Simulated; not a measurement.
```yaml
crystal:
  periodic: [false, false, false]
  atoms:
    - {symbol: C, position_ang: [-1.001538, 0.915142, -0.833299]}
    - {symbol: B, position_ang: [0.025874, 0.043260, -0.070731]}
    - {symbol: C, position_ang: [0.448679, -0.947702, 1.064287]}
    - {symbol: N, position_ang: [1.303327, -0.375622, 0.016396]}
    - {symbol: H, position_ang: [-1.825669, 0.294848, -1.198378]}
    - {symbol: H, position_ang: [-1.450973, 1.647476, -0.155806]}
    - {symbol: H, position_ang: [-0.567940, 1.448673, -1.681185]}
    - {symbol: H, position_ang: [0.631864, -0.606688, 2.083797]}
    - {symbol: H, position_ang: [0.245266, -2.016990, 0.998029]}
    - {symbol: H, position_ang: [2.274209, -0.453499, -0.220111]}
basis:
  gaussian: {orbitals: def2-TZVPD}
total_charge: 1
magnetization: {spin_polarized: true, initial_magnetization: 1}
hamiltonian: {xc: {name: PBE1PBE}}
```

```sh
$ dft run in.yaml --threads 2 --pin off --events-out ev --progress --plain --max-ram 4352MiB
```

Q: How does the program answer? (Best estimate.)

A: the program gave: The program refused the input.
```
Error: YAML parse error: error: line 18 column 19: hamiltonian.xc: no functional is named "PBE1PBE"; the names, which are not case-sensitive, are SVWN5, SPW92, PBE, PBE0, PBEsol, revPBE, revPBE0, RPBE, rPW86-PBE, HSE06, wPBEh, LC-wPBE, HISS, HF, BLYP, B3LYP, B3LYP5, BHLYP, CAM-B3LYP, r2SCAN, r2SCANh, r2SCAN0, r2SCAN50, B97, wB97, wB97X, wB97X-V, B97M-V, wB97M-V, B2PLYP, B2GP-PLYP, PBE0-DH, PBE-QIDH
16 | total_charge: 1
17 | magnetization: {spin_polarized: true, initial_magnetization: 1}
18 | hamiltonian: {xc: {name: PBE1PBE}}
```

HSE06 is defined as in plane-wave codes.
